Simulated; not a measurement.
A short molecular-dynamics run on C₆H₁₆Si₄, a cluster cut from zinc blende SiC (hydrogen-capped).

```yaml
crystal:
  periodic: [false, false, false]
  atoms:
    - {symbol: C, position_ang: [0.005029, -2.179276, 0.003973]}
    - {symbol: C, position_ang: [-0.001952, -0.004016, -2.179270]}
    - {symbol: C, position_ang: [-2.179375, -0.004955, 0.001817]}
    - {symbol: C, position_ang: [0.001810, 0.003981, 2.179299]}
    - {symbol: C, position_ang: [-0.004877, 2.179243, -0.003690]}
    - {symbol: C, position_ang: [2.179212, 0.005009, -0.002118]}
    - {symbol: Si, position_ang: [-1.108397, -1.114533, -1.106876]}
    - {symbol: Si, position_ang: [1.113412, -1.105234, 1.110940]}
    - {symbol: Si, position_ang: [1.106266, 1.110502, -1.112993]}
    - {symbol: Si, position_ang: [-1.111635, 1.109364, 1.108892]}
    - {symbol: H, position_ang: [0.637204, -2.842266, -0.626562]}
    - {symbol: H, position_ang: [-0.623801, -2.843304, 0.636741]}
    - {symbol: H, position_ang: [0.630109, -0.634960, -2.841977]}
    - {symbol: H, position_ang: [-0.635032, 0.624190, -2.843588]}
    - {symbol: H, position_ang: [-2.841136, -0.636265, 0.634490]}
    - {symbol: H, position_ang: [-2.844640, 0.623574, -0.629963]}
    - {symbol: H, position_ang: [-0.627072, -0.627440, 2.844559]}
    - {symbol: H, position_ang: [0.631977, 0.637812, 2.841049]}
    - {symbol: H, position_ang: [-0.637654, 2.840907, -0.634991]}
    - {symbol: H, position_ang: [0.625636, 2.844636, 0.625991]}
    - {symbol: H, position_ang: [2.843400, -0.625901, -0.632655]}
    - {symbol: H, position_ang: [2.842042, 0.638667, 0.627079]}
    - {symbol: H, position_ang: [-1.980119, -1.991198, -1.977505]}
    - {symbol: H, position_ang: [1.989257, -1.974582, 1.984766]}
    - {symbol: H, position_ang: [1.976318, 1.984075, -1.988390]}
    - {symbol: H, position_ang: [-1.985973, 1.981951, 1.980993]}
basis:
  gaussian: {orbitals: "6-31G*"}
hamiltonian: {xc: {name: BLYP}, dispersion: d3bj}
md: {timestep: 1 fs, n_steps: 15, ensemble: nvt_langevin, temperature: 500, initial_velocities: maxwell_boltzmann, friction: 0.01, seed: 654}
scf: {omitted_lower_state_checks: [starts]}
```

```sh
$ dft run in.yaml --threads 2 --pin off --events-out ev --progress --plain --max-ram 32768MiB --backend cuda --devices 0, --max-vram 18GiB
```

| step | time (fs) | potential energy (eV) | kinetic (eV) | T (K) |
| --- | --- | --- | --- | --- |
| 0 | 0.0 | -37991.6983 | 1.6158 | 481 |
| 1 | 1.0 | -37991.5880 | 1.5532 | 462 |
| 2 | 2.0 | -37991.3367 | 1.2586 | 375 |
| 3 | 3.0 | -37991.1307 | 1.1181 | 333 |
| 4 | 4.0 | -37991.0313 | 1.0703 | 318 |
| 5 | 5.0 | -37990.9707 | 1.0131 | 301 |
| 6 | 6.0 | -37990.8754 | 0.8731 | 260 |
| 7 | 7.0 | -37990.7377 | 0.7606 | 226 |
| 8 | 8.0 | -37990.6227 | 0.6991 | 208 |
| 9 | 9.0 | -37990.6262 | 0.6561 | 195 |
| 10 | 10.0 | -37990.7346 | 0.8033 | 239 |
| 11 | 11.0 | -37990.8211 | 0.8686 | 258 |
| 12 | 12.0 | -37990.7912 | 0.8735 | 260 |
| 13 | 13.0 | -37990.6979 | 0.8051 | 240 |
| 14 | 14.0 | -37990.7030 | 0.8396 | 250 |
| 15 | 15.0 | -37990.8353 | 0.9455 | 281 |

Velocities are drawn at the set temperature; a run this short doesn't reach equilibrium. Under Langevin dynamics the printed temperature counts 3N degrees of freedom, so it starts below the set value.

The 6-31G sets use Cartesian d functions.

Frames (Å, forces in eV/Å):

```xyz
26
time=0.0 fs
C     0.005   -2.179    0.004    0.001   -0.307    0.000
C    -0.002   -0.004   -2.179   -0.001   -0.001   -0.307
C    -2.179   -0.005    0.002   -0.307    0.000    0.000
C     0.002    0.004    2.179    0.000    0.001    0.307
C    -0.005    2.179   -0.004    0.000    0.307    0.000
C     2.179    0.005   -0.002    0.307    0.000    0.000
Si   -1.108   -1.115   -1.107   -0.090   -0.091   -0.091
Si    1.113   -1.105    1.111    0.091   -0.090    0.091
Si    1.106    1.111   -1.113    0.090    0.091   -0.090
Si   -1.112    1.109    1.109   -0.091    0.090    0.090
H     0.637   -2.842   -0.627   -0.116    0.112    0.116
H    -0.624   -2.843    0.637    0.115    0.112   -0.116
H     0.630   -0.635   -2.842   -0.116    0.116    0.112
H    -0.635    0.624   -2.844    0.116   -0.115    0.112
H    -2.841   -0.636    0.634    0.112    0.116   -0.116
H    -2.845    0.624   -0.630    0.112   -0.116    0.116
H    -0.627   -0.627    2.845    0.115    0.116   -0.112
H     0.632    0.638    2.841   -0.116   -0.117   -0.112
H    -0.638    2.841   -0.635    0.116   -0.112    0.116
H     0.626    2.845    0.626   -0.116   -0.112   -0.116
H     2.843   -0.626   -0.633   -0.112    0.116    0.116
H     2.842    0.639    0.627   -0.112   -0.116   -0.115
H    -1.980   -1.991   -1.978    0.072    0.072    0.072
H     1.989   -1.975    1.985   -0.072    0.072   -0.072
H     1.976    1.984   -1.988   -0.071   -0.072    0.072
H    -1.986    1.982    1.981    0.072   -0.072   -0.072
26
time=1.0 fs
C     0.007   -2.178    0.001   -0.375   -0.855    0.402
C    -0.005   -0.002   -2.183    0.245   -0.196    0.001
C    -2.191   -0.004    0.003   -0.058    0.038   -0.177
C     0.003    0.000    2.184   -0.144   -0.057    0.668
C     0.003    2.182   -0.020    0.173    0.115    0.771
C     2.177    0.007   -0.003   -0.902    0.164    0.404
Si   -1.105   -1.112   -1.107   -0.131   -0.134   -0.008
Si    1.114   -1.099    1.119   -0.262   -0.182   -0.292
Si    1.110    1.105   -1.118   -0.301    0.036    0.129
Si   -1.114    1.105    1.109    0.334   -0.022   -0.122
H     0.660   -2.824   -0.648   -0.376    0.208    0.377
H    -0.654   -2.867    0.645    0.806    0.676   -0.725
H     0.655   -0.625   -2.830   -0.335    0.174    0.033
H    -0.660    0.623   -2.814    0.115    0.000   -0.171
H    -2.844   -0.643    0.631    0.027    0.108   -0.080
H    -2.848    0.630   -0.637    0.122   -0.180    0.198
H    -0.627   -0.624    2.870    0.174    0.138   -0.373
H     0.628    0.613    2.873   -0.109   -0.003   -0.274
H    -0.649    2.840   -0.598   -0.218    0.169   -0.427
H     0.631    2.876    0.596   -0.188   -0.375   -0.125
H     2.823   -0.603   -0.599    0.676   -0.719   -0.706
H     2.824    0.603    0.631    0.388    0.522    0.365
H    -1.974   -1.992   -1.972    0.037    0.058    0.029
H     1.961   -1.990    1.960    0.200   -0.073    0.173
H     1.953    1.968   -1.980    0.251    0.177   -0.221
H    -1.977    1.950    1.976   -0.150    0.213    0.151
26
time=3.0 fs
C     0.008   -2.176   -0.007   -0.434   -1.087    0.590
C    -0.013    0.001   -2.193    0.742   -0.506    0.782
C    -2.214   -0.002    0.006    0.570   -0.064   -0.331
C     0.005   -0.009    2.197   -0.571   -0.174    1.013
C     0.021    2.191   -0.051   -0.085   -0.231    1.452
C     2.168    0.010   -0.002   -1.706    0.273    0.835
Si   -1.100   -1.107   -1.107   -0.103   -0.077    0.216
Si    1.113   -1.087    1.137   -0.821   -0.465   -0.982
Si    1.117    1.096   -1.127   -1.031   -0.122    0.522
Si   -1.117    1.097    1.107    1.061   -0.190   -0.449
H     0.693   -2.788   -0.681   -0.691    0.292    0.696
H    -0.685   -2.893    0.629    1.307    1.002   -1.054
H     0.693   -0.602   -2.810   -0.613    0.147   -0.226
H    -0.705    0.615   -2.758   -0.029    0.339   -0.756
H    -2.850   -0.662    0.622   -0.107    0.125   -0.016
H    -2.850    0.639   -0.639   -0.043   -0.141    0.171
H    -0.628   -0.614    2.914    0.214    0.080   -0.754
H     0.619    0.559    2.922    0.088    0.383   -0.327
H    -0.675    2.846   -0.548   -0.519    0.327   -0.987
H     0.637    2.922    0.526   -0.034   -0.495    0.145
H     2.807   -0.594   -0.565    1.270   -1.389   -1.319
H     2.807    0.544    0.665    0.743    1.070    0.644
H    -1.959   -1.985   -1.954   -0.146   -0.087   -0.161
H     1.922   -2.013    1.920    0.609   -0.324    0.540
H     1.919    1.940   -1.967    0.844    0.651   -0.781
H    -1.963    1.903    1.968   -0.515    0.667    0.537
26
time=5.0 fs
C     0.007   -2.178   -0.008    0.001   -0.054    0.306
C    -0.018    0.001   -2.200    0.516   -0.214    1.305
C    -2.239   -0.004    0.007    1.396    0.087   -0.526
C     0.006   -0.019    2.210   -0.548    0.162    0.937
C     0.037    2.199   -0.078   -1.086   -0.205    1.307
C     2.152    0.014    0.000    0.271   -0.455    0.743
Si   -1.094   -1.103   -1.105   -0.053   -0.002    0.403
Si    1.108   -1.075    1.152   -1.026   -0.904   -1.427
Si    1.121    1.086   -1.136   -1.246    0.233    0.407
Si   -1.119    1.089    1.106    1.248   -0.024   -0.407
H     0.702   -2.754   -0.681   -0.472    0.066    0.475
H    -0.666   -2.879    0.572    0.713    0.320   -0.382
H     0.715   -0.570   -2.788   -0.542   -0.149   -0.687
H    -0.748    0.616   -2.721    0.184    0.311   -0.889
H    -2.856   -0.669    0.608   -0.412   -0.103    0.238
H    -2.850    0.647   -0.636   -0.239   -0.045    0.054
H    -0.617   -0.600    2.931   -0.125   -0.297   -0.619
H     0.609    0.523    2.959    0.213    0.621   -0.389
H    -0.715    2.853   -0.535   -0.101   -0.115   -0.901
H     0.642    2.953    0.451    0.234   -0.295    0.517
H     2.826   -0.629   -0.577    0.100   -0.274   -0.258
H     2.813    0.514    0.725    0.114    0.660   -0.229
H    -1.944   -1.980   -1.932   -0.333   -0.253   -0.362
H     1.906   -2.034    1.892    0.764   -0.364    0.672
H     1.906    1.940   -1.982    0.913    0.595   -0.800
H    -1.962    1.882    1.982   -0.485    0.699    0.512
26
time=7.0 fs
C     0.007   -2.180   -0.007    1.080    2.047   -0.483
C    -0.023    0.004   -2.203    0.055    0.104    1.205
C    -2.260   -0.005    0.008    1.815   -0.020   -0.416
C     0.008   -0.029    2.219   -0.342    0.756    0.629
C     0.052    2.206   -0.101   -2.033    0.221    1.075
C     2.139    0.015    0.004    1.850   -0.984    0.706
Si   -1.087   -1.102   -1.103   -0.236   -0.015    0.448
Si    1.101   -1.065    1.165   -0.655   -1.632   -1.413
Si    1.123    1.075   -1.145   -0.871    0.977   -0.115
Si   -1.120    1.081    1.104    0.930    0.498    0.044
H     0.704   -2.716   -0.661    0.105   -0.314   -0.096
H    -0.618   -2.858    0.495   -0.892   -1.350    1.064
H     0.718   -0.546   -2.788   -0.482   -0.320   -0.866
H    -0.779    0.622   -2.713    0.581    0.070   -0.674
H    -2.882   -0.669    0.606   -0.381   -0.107    0.231
H    -2.856    0.645   -0.637   -0.380    0.104   -0.088
H    -0.608   -0.597    2.916   -0.591   -0.747   -0.161
H     0.595    0.511    2.985    0.236    0.658   -0.460
H    -0.758    2.853   -0.559    0.698   -0.674   -0.497
H     0.660    2.978    0.397    0.146   -0.296    0.557
H     2.845   -0.669   -0.596   -0.807    0.662    0.603
H     2.819    0.508    0.774   -0.448    0.245   -1.037
H    -1.940   -1.982   -1.921   -0.344   -0.274   -0.402
H     1.916   -2.064    1.888    0.492    0.021    0.435
H     1.913    1.958   -2.025    0.523    0.071   -0.316
H    -1.971    1.891    2.025   -0.049    0.299    0.028
26
time=9.0 fs
C     0.011   -2.175   -0.007    0.948    2.571   -0.236
C    -0.026    0.006   -2.199   -0.173    0.238    0.713
C    -2.276   -0.005    0.006    1.538   -0.262   -0.196
C     0.009   -0.034    2.234   -0.378    1.084    0.411
C     0.062    2.212   -0.120   -2.142    0.276    1.071
C     2.130    0.012    0.011    2.156   -1.009    0.653
Si   -1.079   -1.101   -1.103   -0.641   -0.205    0.379
Si    1.093   -1.059    1.175   -0.077   -2.319   -1.089
Si    1.125    1.067   -1.151   -0.343    1.585   -0.639
Si   -1.121    1.077    1.102    0.559    0.985    0.527
H     0.708   -2.692   -0.643    0.608   -0.541   -0.560
H    -0.593   -2.879    0.461   -1.230   -1.619    1.326
H     0.700   -0.529   -2.817   -0.449   -0.381   -0.743
H    -0.791    0.622   -2.725    0.772   -0.049   -0.382
H    -2.917   -0.677    0.607    0.023    0.190   -0.031
H    -2.887    0.638   -0.640   -0.226    0.070   -0.038
H    -0.624   -0.611    2.897   -0.627   -0.783    0.065
H     0.582    0.533    2.995    0.125    0.465   -0.479
H    -0.776    2.824   -0.599    0.999   -0.668   -0.282
H     0.693    2.993    0.355   -0.181   -0.409    0.441
H     2.844   -0.686   -0.588   -0.959    0.847    0.768
H     2.808    0.509    0.792   -0.530    0.152   -1.214
H    -1.945   -1.993   -1.917   -0.196   -0.138   -0.298
H     1.947   -2.093    1.907    0.019    0.558    0.045
H     1.939    1.978   -2.081    0.042   -0.494    0.276
H    -1.977    1.921    2.073    0.364   -0.143   -0.490
26
time=11.0 fs
C     0.018   -2.166   -0.009   -0.133    0.429    0.727
C    -0.033    0.006   -2.193    0.287    0.052   -0.026
C    -2.287   -0.003    0.002    1.084   -0.450   -0.026
C     0.009   -0.036    2.251   -1.065    0.652    0.363
C     0.064    2.218   -0.133   -1.477   -0.426    1.232
C     2.127    0.005    0.019    0.833   -0.385    0.682
Si   -1.072   -1.099   -1.103   -1.222   -0.491    0.261
Si    1.085   -1.057    1.185    0.410   -2.564   -0.842
Si    1.127    1.061   -1.156    0.039    1.771   -0.820
Si   -1.121    1.076    1.100    0.359    1.216    0.766
H     0.730   -2.686   -0.651    0.353   -0.245   -0.312
H    -0.593   -2.957    0.473    0.148    0.252    0.150
H     0.668   -0.516   -2.870   -0.545   -0.288   -0.241
H    -0.767    0.620   -2.751    0.464    0.104   -0.204
H    -2.954   -0.676    0.605    0.450    0.405   -0.231
H    -2.925    0.624   -0.643    0.036    0.040    0.026
H    -0.662   -0.657    2.878    0.023   -0.109   -0.194
H     0.570    0.570    2.984    0.034    0.254   -0.235
H    -0.757    2.770   -0.640    0.455   -0.092   -0.484
H     0.711    2.995    0.325   -0.313   -0.315    0.437
H     2.807   -0.667   -0.543   -0.092    0.025    0.052
H     2.774    0.524    0.765   -0.045    0.435   -0.624
H    -1.956   -2.007   -1.914    0.006    0.042   -0.151
H     1.981   -2.105    1.927   -0.319    0.843   -0.194
H     1.974    1.980   -2.121   -0.282   -0.787    0.622
H    -1.966    1.951    2.099    0.513   -0.370   -0.736
26
time=13.0 fs
C     0.029   -2.158   -0.011   -0.348   -1.364    0.863
C    -0.039    0.006   -2.190    0.723   -0.134   -0.578
C    -2.293   -0.001    0.000    0.918   -0.353   -0.053
C     0.006   -0.036    2.269   -1.683    0.108   -0.081
C     0.060    2.220   -0.144   -0.568   -1.122    1.515
C     2.125   -0.004    0.027   -1.611    0.797    0.946
Si   -1.067   -1.096   -1.102   -1.767   -0.761    0.070
Si    1.078   -1.058    1.194    0.661   -2.333   -0.673
Si    1.128    1.055   -1.163    0.300    1.569   -0.665
Si   -1.120    1.076    1.097    0.314    1.184    0.638
H     0.768   -2.687   -0.669   -0.276    0.254    0.242
H    -0.596   -3.029    0.481    0.962    1.544   -0.562
H     0.621   -0.507   -2.926   -0.410   -0.326    0.205
H    -0.719    0.622   -2.786   -0.096    0.395   -0.117
H    -2.976   -0.657    0.602    0.552    0.264   -0.160
H    -2.957    0.607   -0.646    0.268    0.064    0.045
H    -0.705   -0.705    2.846    0.612    0.558   -0.250
H     0.559    0.611    2.960    0.009    0.105    0.161
H    -0.720    2.722   -0.699   -0.253    0.512   -0.731
H     0.721    2.985    0.319   -0.457   -0.237    0.333
H     2.761   -0.640   -0.488    1.577   -1.590   -1.288
H     2.731    0.550    0.719    0.715    0.980    0.333
H    -1.976   -2.014   -1.916    0.251    0.224    0.030
H     2.004   -2.079    1.940   -0.419    0.779   -0.224
H     2.005    1.954   -2.135   -0.404   -0.785    0.686
H    -1.942    1.958    2.096    0.430   -0.329   -0.683
26
time=15.0 fs
C     0.038   -2.154   -0.009    0.160   -1.571    0.334
C    -0.042    0.005   -2.192    0.566    0.101   -0.794
C    -2.297   -0.002   -0.003    0.862   -0.034   -0.284
C     0.000   -0.037    2.285   -1.543    0.258   -0.741
C     0.053    2.218   -0.152   -0.366   -1.185    1.313
C     2.115   -0.011    0.038   -1.065    0.627    0.398
Si   -1.062   -1.092   -1.101   -2.112   -0.904   -0.067
Si    1.071   -1.063    1.202    0.618   -1.661   -0.678
Si    1.132    1.052   -1.172    0.240    1.021   -0.302
Si   -1.119    1.079    1.098    0.472    0.801    0.002
H     0.805   -2.685   -0.674   -0.657    0.576    0.529
H    -0.565   -3.038    0.452    0.740    1.397   -0.379
H     0.555   -0.509   -2.963    0.092   -0.597    0.219
H    -0.671    0.633   -2.829   -0.421    0.485    0.130
H    -2.979   -0.648    0.593    0.433    0.027    0.045
H    -2.985    0.592   -0.654    0.555   -0.022    0.182
H    -0.725   -0.728    2.802    0.585    0.666    0.169
H     0.547    0.660    2.935   -0.121   -0.214    0.328
H    -0.689    2.698   -0.781   -0.201    0.546   -0.397
H     0.721    2.970    0.332   -0.607   -0.213    0.138
H     2.767   -0.661   -0.482    1.109   -1.008   -0.801
H     2.713    0.608    0.690    0.621    0.666    0.286
H    -1.991   -2.024   -1.914    0.444    0.354    0.158
H     2.010   -2.016    1.946   -0.224    0.357   -0.013
H     2.021    1.897   -2.126   -0.254   -0.493    0.471
H    -1.905    1.956    2.053    0.073    0.019   -0.245
```

Run time 54 s (2 threads of AMD EPYC 7R13 on a shared host and a share (18 GiB) of an NVIDIA H100 80GB HBM3), peak host memory 0.88 GiB.
